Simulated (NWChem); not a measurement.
|  | SMILES | formula | geometry optimised at |
|---|---|---|---|
| A | OB(I)I | BHOI2 | PBE-D3(BJ)/def2-SVP |
| B | [AsH2]B | BAsH4 | PBE0/def2-SVP |
| C | [NH2][Ga]([Cl])[Cl] | GaNH2Cl2 | PBE0/def2-SVP |
| D | N[Se]S | NH3SeS | B3LYP/6-31G* (spherical d) |

**Question.** Rank by dipole moment, lowest first, as NWChem gives it at r2SCAN/def2-TZVP; def2 core potentials past Kr. Flexible species stand in one conformer each, which need not be the lowest.

**Answer.** B (0.50 D), A (1.66 D), D (2.11 D), C (2.75 D)
